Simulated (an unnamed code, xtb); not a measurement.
One start, two levels: CH3Cl2Si (intended: SMILES C[Si](Cl)Cl), torsions set: H5-C1-Si2-Cl3 = 120 deg.

```xyz
7

C      0.0718    -0.6516     0.6092
Si    -0.5749     0.4132    -0.8343
Cl     0.8281     0.5029    -2.3136
Cl    -0.9337     2.3106    -0.1833
H      0.1109    -0.0568     1.5202
H      1.0705    -1.0158     0.3979
H     -0.5727    -1.5023     0.8040
```
Charge 0, spin multiplicity 2.

With GFN2-xTB (xtb) the first stationary point (first-order saddle, 110i cm⁻¹; Cs, probably held by the symmetry of the start) lies 0.03 kcal/mol below the start; after following the imaginary mode down by a further 0.70 kcal/mol, the intended bonds are there; point group Cs.

What does B3LYP (VWN5)/def2-TZVP, unrestricted (unnamed code) give from the same start?

The same connectivity: the first stationary point (minimum) lies 2.12 kcal/mol below the start; the intended bonds are there; point group Cs.
Bonds (Å): C1–Si2 1.876, C1–H5 1.091, C1–H6 1.093, C1–H7 1.091, Si2–Cl3 2.076, Si2–Cl4 2.076; angles (°): Si2–C1–H5 110.0, Si2–C1–H6 109.6, Si2–C1–H7 110.0, H5–C1–H6 109.0, H5–C1–H7 109.2, H6–C1–H7 109.0, C1–Si2–Cl3 109.2, C1–Si2–Cl4 109.2, Cl3–Si2–Cl4 109.0. GFN2-xTB: This xTB method has no spin polarisation; the multiplicity only sets the occupations.
B3LYP (VWN5): <S²> = 0.75. Bonds are judged by distance (1.2 times the sum of covalent radii, 1.32 for bridging hydrogen, 1.5 where pieces are held stiffly; atoms across a flat four-ring of two O, N, S or halogen bridges, and doubly bridged s-block atoms, are not joined).
